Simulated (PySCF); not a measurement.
## What moves σ(N)?

GIAO PBE0/pcSseg-1 on GFN2-xTB geometries (PySCF, gas phase, non-relativistic):

```tsv
SMILES	Hirshfeld charge (e) of N	σ(N) (ppm)
COCC(=S)N(C)C	-0.009	106.5
CN(C)C(=S)c1ccco1	-0.014	119.6
CC#CC(=S)N(C)C	-0.009	106.2
CN(C)C(=S)C(F)F	-0.006	105.1
C=CC(=S)N(C)C	-0.014	117.5
CN(C)C(=S)CO	-0.010	116.8
CN(C)C(=S)C(C)(C)C	-0.013	112.0
CCCC(=S)N(C)C	-0.012	113.9
C#CC(=S)N(C)C	-0.006	102.3
```

Problem. Fit σ(N) as a line in the Hirshfeld charge of N. How well does it hold?

Solution. σ = 93.0 − 1751.3 x, with x in e; correlation -0.87, rms deviation 2.9 ppm, largest 6.3 ppm at `CN(C)C(=S)CO`. A charge says how many electrons sit at the atom, not how easily they circulate, so such a line holds only within like compounds.

Problem. A further member, `CN(C)C(=S)C(Cl)Cl`, has x = -0.008. What does the line predict, and what does the calculation give?

Solution. The line gives 107.0 ppm; the calculation 106.5 ppm, a difference of -0.5 ppm, within the usual scatter of the fit.

Cost: 10 timed runs behind this (PBE0/pcSseg-1 NMR shielding; inputs of 14 to 24 atoms) needed 33 to 85 s of wall time each (median 51 s), on one thread of Arm Neoverse N1. The hosts were shared with other jobs.
